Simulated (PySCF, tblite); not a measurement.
Isomers of C7H17NSi, one GFN2-xTB conformer each. Single-point energies are computed at PBE0/pcSseg-1 (PySCF, gas phase, no added dispersion term), electronic only.

| SMILES | GFN2-xTB relative energy (kcal/mol) |
| --- | --- |
| C=C(C)[C@@](C)(NC)[SiH2]C | 49.7 |
| CC[C@H]1C[Si@H](N(C)C)C1 | 23.1 |
| CN(C)[SiH2]C1CCCC1 | 2.9 |
| C=CC[C@@H](C)[SiH2]N(C)C | 30.8 |
| CCC[SiH2]N1CCCC1 | 0.0 |

Conformers: `[CH2:1]=[C:2]([CH3:3])[C@@:4]([CH3:5])([NH:6][CH3:7])[SiH2:8][CH3:9]` with C1–C2–C4–C5 -145°, C2–C4–N6–C7 -69°, C2–C4–Si8–C9 180°; `[CH3:1][CH2:2][C@H:3]1[CH2:4][Si@H:5]([N:6]([CH3:7])[CH3:8])[CH2:9]1` with C1–C2–C3–C4 175°, C4–Si5–N6–C7 -152°, C2–C3–C4–Si5 106°, C3–C4–Si5–N6 123°, C4–Si5–C9–C3 -11°, C2–C3–C9–Si5 -105°; `[CH3:1][N:2]([CH3:3])[SiH2:4][CH:5]1[CH2:6][CH2:7][CH2:8][CH2:9]1` with C1–N2–Si4–C5 42°, N2–Si4–C5–C6 58°, Si4–C5–C6–C7 162°, C5–C6–C7–C8 -22°, C6–C7–C8–C9 -4°, C7–C8–C9–C5 29°; `[CH2:1]=[CH:2][CH2:3][C@@H:4]([CH3:5])[SiH2:6][N:7]([CH3:8])[CH3:9]` with C1–C2–C3–C4 -120°, C2–C3–C4–C5 63°, C3–C4–Si6–N7 -178°, C4–Si6–N7–C8 -45°; `[CH3:1][CH2:2][CH2:3][SiH2:4][N:5]1[CH2:6][CH2:7][CH2:8][CH2:9]1` with C1–C2–C3–Si4 180°, C2–C3–Si4–N5 169°, C3–Si4–N5–C6 -176°, Si4–N5–C6–C7 -103°, N5–C6–C7–C8 -22°, C6–C7–C8–C9 -3°, C7–C8–C9–N5 28°.

Q: What does PBE0/pcSseg-1 give for the same structures?

A: 
```
                   SMILES  PBE0/pcSseg-1 E (Eh)  PBE0/pcSseg-1 (kcal/mol)  GFN2-xTB (kcal/mol)  point group
         CCC[SiH2]N1CCCC1            -620.65821                       0.0                  0.0           C1
       CN(C)[SiH2]C1CCCC1            -620.65354                       2.9                  2.9           C1
 CC[C@H]1C[Si@H](N(C)C)C1            -620.63982                      11.5                 23.1           C1
 C=CC[C@@H](C)[SiH2]N(C)C            -620.62359                      21.7                 30.8           C1
C=C(C)[C@@](C)(NC)[SiH2]C            -620.61390                      27.8                 49.7           C1
```

Both levels put the same isomer lowest; measured from each level's own lowest isomer, the values differ by up to 21.9 kcal/mol (C=C(C)[C@@](C)(NC)[SiH2]C: 49.7 against 27.8). As drawn, the highest has an N–H bond and a C=C bond outside aromatic rings, which the lowest lacks.

Q: Which frontier levels, dipoles and rotational constants go with these structures?

A: 
| SMILES | HOMO (eV, PBE0/pcSseg-1) | LUMO (eV) | dipole (D) | A, B, C (MHz) |
| --- | --- | --- | --- | --- |
| CCC[SiH2]N1CCCC1 | -6.31 | 0.99 | 0.86 | 3609, 579.6, 540.0 |
| CN(C)[SiH2]C1CCCC1 | -6.18 | 1.11 | 0.80 | 3030, 698.4, 631.5 |
| CC[C@H]1C[Si@H](N(C)C)C1 | -6.26 | 1.02 | 0.92 | 3569, 652.4, 594.2 |
| C=CC[C@@H](C)[SiH2]N(C)C | -6.26 | 0.46 | 1.02 | 3480, 569.9, 540.5 |
| C=C(C)[C@@](C)(NC)[SiH2]C | -6.28 | 0.32 | 0.67 | 1594, 1104, 887.4 |

Q: What happens when harmonic zero-point energies from GFN2-xTB frequencies are added?

A: 
| SMILES | ZPE (kcal/mol) | electronic (kcal/mol) | with ZPE (kcal/mol) |
| --- | --- | --- | --- |
| CCC[SiH2]N1CCCC1 | 142.7 | 0.0 | 0.0 |
| CN(C)[SiH2]C1CCCC1 | 142.4 | 2.9 | 2.6 |
| CC[C@H]1C[Si@H](N(C)C)C1 | 142.7 | 11.5 | 11.5 |
| C=CC[C@@H](C)[SiH2]N(C)C | 139.7 | 21.7 | 18.7 |
| C=C(C)[C@@](C)(NC)[SiH2]C | 139.2 | 27.8 | 24.3 |

The zero-point energies span 3.5 kcal/mol. The order is unchanged.

Wall-clock times with 26 atoms in the input: PBE0/pcSseg-1 NMR shielding in PySCF (5 runs), 52 s to 1.9 min each. They ran on one thread of various Arm Neoverse processors. The hosts were shared, so the times are rough.
